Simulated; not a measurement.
Reactions of `OC(O)=NP`.

Computed with an electronic-structure code on PBE0-D4/def2-TZVP structures; ΔE is electronic, products minus reactants. CBS: MP2 limit from def2 TZ/QZ plus the TZ coupled-cluster correction, frozen cores. This one scheme is used for every species, atoms too. Open shells (•) are unrestricted, without spin–orbit coupling. Spin–orbit coupling would lower the free atoms: a little for C, O. One conformer a species, not always the lowest.

```
                                                 reaction  CCSD/CBS(def2) (kJ/mol)  CCSD(T)/CBS(def2) (kJ/mol)
`OC(O)=NP` + `C[Si](C)(N)F` → `C[Si](N)(F)P` + `CN=C(O)O`                       42                          42
                   `OC(O)=NP` + CH₃SH → `CSP` + `N=C(O)O`                      -24                         -23
     `OC(O)=NP` + `[OH][AlH2]` → `[AlH2][O]P` + `N=C(O)O`                       -7                          -2
        `OC(O)=NP` + `CN[SiH3]` → `[SiH3]NP` + `CN=C(O)O`                      -12                         -11
                `OC(O)=NP` + `CSCO` → `OCSP` + `CN=C(O)O`                        8                           7
              `OC(O)=NP` + `N=CF` → `F/C=N/P` + `N=C(O)O`                       14                          16
    `OC(O)=NP` + `CCO[SiH2]C` → `CCO[SiH2]P` + `CN=C(O)O`                       39                          39
`OC(O)=NP` + `[AlH2][SiH3]` → `[AlH2][SiH2]P` + `N=C(O)O`                      -37                         -37
        `OC(O)=NP` + `CO[SiH3]` → `CO[SiH2]P` + `N=C(O)O`                      -38                         -37
                  `OC(O)=NP` → C• + 4 H• + N• + 2 O• + P•                     3234                        3312
```

Largest T1 diagnostic: 0.014, for `F/C=N/P`.

Wall-clock times of runs on species here (5 to 15 atoms): PBE0-D4/def2-TZVP relaxation (21 runs), 2.7 to 86 s each on 2 to 4 threads, plus one NVIDIA H100 GPU for one of the runs; PBE0-D4/def2-TZVP vibrational analysis (16 runs), 7.5 s to 4.5 min each on 2 to 4 threads. They ran on various AMD EPYC, Arm Neoverse and Intel Xeon processors (where recorded). Some hosts and some GPUs were shared, and the program was a development build.
